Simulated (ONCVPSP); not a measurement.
## Pseudopotential generation for zirconium: ONCV, PBE, fully relativistic.

| Item | Value |
| --- | --- |
| Element | zirconium |
| Generator | ONCVPSP 4.0.1 |
| Type | optimised norm-conserving Vanderbilt (ONCV) |
| Functional | PBE |
| Relativity | fully relativistic |
| Frozen core | [Ar] 3d10 4s2 |
| Valence charge | 10 |
| Reference configuration | 4p6 4d2 5s2 |
| Partial waves | 5s: rc 2.65 bohr, ncon 3, nbas 7, qcut 2 1/bohr, 1 projector; 4p: rc 2.00 bohr, ncon 4, nbas 7, qcut 7.2 1/bohr, 1 projector; 4d: rc 2.75 bohr, ncon 5, nbas 10, qcut 6.4 1/bohr, 1 projector |
| Local potential | polynomial inside 1.90 bohr (lpopt 5, dvloc0 -1 Ha) |
| Core correction | Teter function, fcfact 2.25, rcfact 1.75 |

Open shells are filled in proportion to 2j + 1.

All-electron outer shells of the reference configuration (PBE, scalar-relativistic, ld1.x):

```csv
shell,level (eV),outermost node (bohr),outermost maximum (bohr)
4s,-54.50,0.55,1.08
4p,-32.46,0.56,1.17
5s,-4.44,1.47,3.15
4d,-3.60,0.58,1.59
```

Estimate the cutoffs (Ha) at which the residual kinetic energy of the hardest occupied pseudo-wave falls to 1 and 0.1 mHa per electron.

12 Ha and 16 Ha.

Does the potential have ghost states?

Ghosts flagged at negative energy: s at -65.4 eV; no localised positive-energy state flagged. A true bound ghost makes a file unfit for plane-wave use.

Its largest configuration-test error is +83 meV (4p6 4d1 5s2 5p1). 1 of 4 tests not solved or not reliable.

Timing: the ONCVPSP run behind this took 5.6 s of wall time on one thread (processor not recorded).
